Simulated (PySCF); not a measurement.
BF2I, singlet, at a GFN2-xTB geometry (core potentials on I); PBE0/def2-SVP in PySCF.

This input is right and runs as meant.

PySCF was given this input:
```python
from pyscf import gto, scf, dft

mol = gto.M(
    atom='''
B    -0.99318531    0.58081589   -0.59232588
F    -2.17850459    0.03723012   -0.63419204
F    -0.86903896    1.75669555   -1.14379190
I     0.61120412   -0.35942284    0.35780160
''',
    basis='def2-svp',
    ecp={'I': 'def2-svp'},
    verbose=3,
)

mf = dft.RKS(mol)
mf.xc = 'pbe0'
mf.kernel()
```

It converges to -521.99709 Eh.

Edit:
```diff
 mf = dft.RKS(mol)
-mf.xc = 'pbe0'
+mf.xc = '25*HF + 0.75*PBE, PBE'
 mf.kernel()
```

### Question
What does the program do after this edit?

### Answer
Exact exchange was typed in per cent. The run ends without an error, but with the wrong result: -1851.97537 Eh against -521.99709 Eh for the correct input (-1329.98 Eh). Signs: functional in use 25*HF + 0.75*PBE, PBE in place of pbe0.

Edit:
```diff
 mf = dft.RKS(mol)
-mf.xc = 'pbe0'
+mf = mf.define_xc_('0.25*HF + 0.75*PBE, PBE', xctype='GGA')
 mf.kernel()
```

### Question
What happens when this is run?

### Answer
The hybrid was given through define_xc_ with an HF term. The run ends without an error, but the exact-exchange term is dropped: -510.76036 Eh against -521.99709 Eh for the correct input.
